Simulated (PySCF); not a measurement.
**One molecule, a ladder of functionals, a line**

Molecule: SMILES [SiH3]C(=C=O)CBr, C3H5BrOSi.

Atoms are numbered as in `[O:1]=[C:2]=[C:3]([SiH3:4])[CH2:5][Br:6]`. Each H is labelled by its parent atom.

GIAO shieldings (ppm, equivalent atoms averaged) in PySCF 2.14.0 with density-fitted response routines on the PBE0-D3(BJ)/def2-SVP geometry, basis pcSseg-1, gas phase, non-relativistic:

```csv
functional,exact exchange (%),σ(C5),σ(Si4),σ(Br6)
BLYP,0,127.7,390.6,1983.1
BP86,0,132.6,398.9,2032.8
PBE,0,133.4,400.2,2034.6
B3LYP,20,134.6,403.2,2072.8
mPW1PW91,25,140.1,413.6,2133.3
BHandHLYP,50,143.2,421.5,2187.5
HF,100,155.5,453.2,2362.2
```

Question: Fit each shielding as a line in the percentage of exact exchange.

Answer: σ(C5) = 131.4 + 0.24 x (rms 2.0 ppm); σ(Si4) = 396.0 + 0.56 x (rms 3.6 ppm); σ(Br6) = 2019.1 + 3.45 x (rms 19.9 ppm). The functionals also differ in their semilocal parts, which the line can't hold; Hartree–Fock has no correlation at all.

Question: What does the line predict for PBE0 (25 %), and what does the run give?

Answer: σ(C5): 137.4 predicted, 141.2 computed; σ(Si4): 410.0 predicted, 415.6 computed; σ(Br6): 2105.3 predicted, 2139.0 computed ppm.

Timing: 8 timed runs behind this (inputs of 11 atoms) took 15 to 24 s of wall time each (median 20 s), on one thread of Arm Neoverse V1. For example: HF/pcSseg-1 NMR shielding, 15 s; mPW1PW91/pcSseg-1 NMR shielding, 19 s; BP86/pcSseg-1 NMR shielding, 23 s; PBE/pcSseg-1 NMR shielding, 24 s. The times give a sense of scale, and aren't a controlled comparison. The hosts were shared with other jobs.
